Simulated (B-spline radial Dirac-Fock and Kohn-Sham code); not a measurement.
X-ray emission lines of Cm⁴⁹⁺

System: Cm⁴⁹⁺ in the configuration [Kr] 4d10 4f1.

Input of the calculation (task.json; shells as n, l, electrons):

```json
{"items": [{
  "Z": 96,
  "q": 49,
  "cfg": [[1, 0, 2], [2, 0, 2], [2, 1, 6], [3, 0, 2], [3, 1, 6], [3, 2, 10], [4, 0, 2], [4, 1, 6], [4, 2, 10], [4, 3, 1]],
  "A": 247,
  "rrms": 5.8153,
  "do": ["binding"]
}]}
```

Command: `python xray_run.py task.json out`

Model: relaxed Dirac-Fock hole states (ΔSCF) with Breit and QED corrections and a finite nucleus. Program: a radial finite-basis atomic code. A line energy is the difference of two single-hole energies; the list is a selection of electric-dipole transitions between resolved j subshells. The model has no electron correlation.

| line | energy (eV) | wavelength (Å) |
| --- | --- | --- |
| K-N3 | 127349.8 | 0.097357 |
| K-N2 | 127000.7 | 0.097625 |
| K-M3 | 123442.4 | 0.10044 |
| K-M2 | 122322.9 | 0.10136 |
| K-L3 | 109262.4 | 0.11347 |
| K-L2 | 104580.3 | 0.11855 |
| L1-N3 | 23649.4 | 0.52426 |
| L1-N2 | 23300.3 | 0.53211 |
| L2-N4 | 23051.8 | 0.53785 |
| L2-N1 | 22239.9 | 0.55749 |
| L1-M3 | 19742.0 | 0.62802 |
| L2-M4 | 19465.5 | 0.63694 |
| L1-M2 | 18622.5 | 0.66577 |
| L3-N5 | 18437.2 | 0.67247 |
| L3-N4 | 18369.7 | 0.67494 |
| L3-N1 | 17557.8 | 0.70615 |
| L2-M1 | 17349.0 | 0.71465 |
| L3-M5 | 15002.4 | 0.82643 |
| L3-M4 | 14783.4 | 0.83867 |
| L3-M1 | 12666.9 | 0.97881 |
